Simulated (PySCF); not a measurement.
# Does the structure fit the spectrum?

A compound C5H9NOSi gives the data below (simulated from a calculation) and was assigned the structure `CO[C@@H]1[C@@H]([SiH3])[C@@H]1C#N`.

13C{1H} NMR (computed): δ 247.8 (CH), 121.5 (C), 0.5 (CH2), -6.8 (CH3, 2C).

1H NMR (600 MHz, computed): δ 12.27 (s, 1H), 1.53 (s, 2H), 0.49 (s, 6H).

Relativity neglected, single conformer, equivalent nuclei averaged, no solvent model. GIAO PBE0/pcSseg-1 shieldings; geometry from GFN2-xTB; PySCF.

δ = σ(ref) − σ, references computed at the same level: 1H (31.72 ppm) and 13C (186.93 ppm) vs TMS.

Q: Compare with the shifts computed for the proposed structure, pairing carbons in order of shift.

A: Mapped SMILES: `[CH3:1][O:2][C@@H:3]1[C@@H:4]([SiH3:5])[C@@H:6]1[C:7]#[N:8]`; H(Xn) means a hydrogen on atom n.

```csv
atom,computed for proposal,given list,difference
C7,124.3,247.8,-123.5
C3,66.6,121.5,-54.9
C1,60.1,0.5,+59.6
C4,12.5,-6.8,+19.3
C6,8.1,-6.8,+14.9
```

The rms difference is 67.0 ppm and the largest -123.5 ppm at C7 (nitrile carbon). The proposal also would give 5 carbon signals, not 4. The carbon types in order of shift don't match either: C, CH, CH3, CH, CH for the proposal against CH, C, CH2, CH3, CH3 in the data. The proposal doesn't fit.

Q: Which isomer fits?

A: SMILES C[Si](C)(C=O)CC#N.

- Carbon types of the structure: 1 × C, 1 × CH, 1 × CH2, 2 × CH3, which accounts for all hydrogens.
- δC 247.8: carbonyl carbon.
- δC 121.5: nitrile carbon; typical of a nitrile.
- δC -6.8: methyl carbon bonded to Si; an electropositive neighbour leaves it electron-rich and shielded.
- δH 12.27: hydrogen on a carbonyl carbon.

Other isomers checked: N#CCO[SiH]1CCC1 (rms 67.7 ppm).

This is the structure that produced the data.

Shifts are as computed. Against solution values, carbons near 30 ppm lie about +3 ppm off and those near 130 ppm about +5 ppm. Of 1211 compounds with measured shifts, 218 miss one by over three times the rms of a fit or turn the order of signals round; such compounds aren't used in these exercises. Multiplicities follow the n + 1 count of equivalent neighbours, as no J values were calculated; m marks all less simple cases, F and P coupling included.

Run times: 3 timed runs behind this (PBE0/pcSseg-1 NMR shielding; inputs of 17 atoms) needed 47 to 60 s of wall time each, on one thread of Arm Neoverse N1 or Intel Xeon at 2.7 GHz. The hosts were shared, so the times are rough.
